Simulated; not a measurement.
Input:

Input:
```yaml
crystal:
  periodic: [false, false, false]
  atoms:
    - {symbol: F, position_ang: [-0.81473972, -0.99161063, 0.00674219]}
    - {symbol: C, position_ang: [-0.03802991, 0.01108179, -0.00220281]}
    - {symbol: F, position_ang: [-0.65512314, 1.11921081, -0.00271432]}
    - {symbol: Cl, position_ang: [1.56330240, -0.10989005, -0.01194161]}
basis:
  gaussian:
    orbitals: def2-TZVP
hamiltonian:
  xc: b3lyp
  dispersion: d3bj
total_charge: 1
relax: {f_tol: 0.002, max_steps: 150}
```

**Question.** What final total energy does it print?

**Answer.** -697.74345 Eh (B3LYP-D3(BJ)/def2-TZVP). The basis has 130 functions.
